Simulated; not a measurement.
C2H8OSi2, SMILES `C=CO[SiH2][SiH3]`, one more setting.

```yaml
crystal:
  periodic: [false, false, false]
  atoms:
    - {symbol: C, position_ang: [-1.513725, 2.042312, 1.033563]}
    - {symbol: C, position_ang: [-0.908551, 1.371412, 0.066262]}
    - {symbol: O, position_ang: [0.415179, 1.084767, 0.089024]}
    - {symbol: Si, position_ang: [1.139778, -0.091944, -0.832768]}
    - {symbol: Si, position_ang: [0.733711, -2.233540, 0.033038]}
    - {symbol: H, position_ang: [-2.568135, 2.264988, 0.950166]}
    - {symbol: H, position_ang: [-0.973035, 2.382317, 1.907845]}
    - {symbol: H, position_ang: [-1.448298, 1.030590, -0.817441]}
    - {symbol: H, position_ang: [2.586447, 0.233506, -0.824064]}
    - {symbol: H, position_ang: [0.617793, -0.007539, -2.227914]}
    - {symbol: H, position_ang: [1.411834, -3.244937, -0.823845]}
    - {symbol: H, position_ang: [-0.726930, -2.516821, 0.039991]}
    - {symbol: H, position_ang: [1.254334, -2.349710, 1.420941]}
basis:
  gaussian: {orbitals: STO-3G}
magnetization: {spin_polarized: true, initial_magnetization: 2}
hamiltonian: {xc: {name: wB97X}}
output: {forces: true}
```

```sh
$ dft run in.yaml --threads 4 --pin off --events-out ev --progress --plain --max-ram 10444MiB
```

Shortened log:

```
Functional definition: wB97X
507 factors; integrals over basis functions are off by at most 4.2e-5 eV
225 factors; integrals over basis functions are off by at most 3.4e-6 eV
mean field evaluation 1: about -19760.5816 eV, gradient 1.6e1 eV
mean field evaluation 2: about -19763.1490 eV, gradient 7.7e0 eV
mean field evaluation 4: about -19763.6758 eV, gradient 7.9e-1 eV
mean field evaluation 8: about -19763.6333 eV, gradient 4.5e-2 eV
mean field evaluation 16: about -19763.6334 eV, gradient 7.0e-5 eV
mean field -19763.63336172 eV, -726.3001297713 hartree, gradient 1.5e-5 eV, S^2 2.005293; 0 other end points of the search recorded, 0 dependent functions left out
reference -19763.63333643 eV, -726.3001288421 hartree; 29, 27 occupied and 12, 14 virtual orbitals, 507 factors
Total energy: -19763.63333643 eV, -726.3001288421 hartree
Atom 0 at    -1.513725     2.042312     1.033563 Å, force    -5.282292     6.508384     9.468605 eV/Å
Atom 1 at    -0.908551     1.371412     0.066262 Å, force     4.450024    -7.033646   -10.610969 eV/Å
Atom 2 at     0.415179     1.084767     0.089024 Å, force     0.954666     1.598852     2.055717 eV/Å
Atom 3 at     1.139778    -0.091944    -0.832768 Å, force     0.747665    -2.585355    -1.641058 eV/Å
Atom 4 at     0.733711    -2.233540     0.033038 Å, force     0.045597     0.322256    -0.162680 eV/Å
Atom 5 at    -2.568135     2.264988     0.950166 Å, force    -0.287041     0.114539     0.180469 eV/Å
Atom 6 at    -0.973035     2.382317     1.907845 Å, force    -0.027247     0.189156     0.262088 eV/Å
Atom 7 at    -1.448298     1.030590    -0.817441 Å, force    -0.235554    -0.021463    -0.173360 eV/Å
Atom 8 at     2.586447     0.233506    -0.824064 Å, force    -1.004157    -0.121356     0.009018 eV/Å
Atom 9 at     0.617793    -0.007539    -2.227914 Å, force     0.423399    -0.012787     0.983704 eV/Å
Atom 10 at     1.411834    -3.244937    -0.823845 Å, force    -0.539130     0.788990     0.702206 eV/Å
Atom 11 at    -0.726930    -2.516821     0.039991 Å, force     1.158142     0.194520     0.006128 eV/Å
Atom 12 at     1.254334    -2.349710     1.420941 Å, force    -0.404072     0.057911    -1.079868 eV/Å
Dipole moment:     0.200647    -0.298302    -0.181091 e Å
```

Run time 3.2 s (4 threads of an Arm Neoverse V1 on a shared host); peak host memory 0.28 GiB.
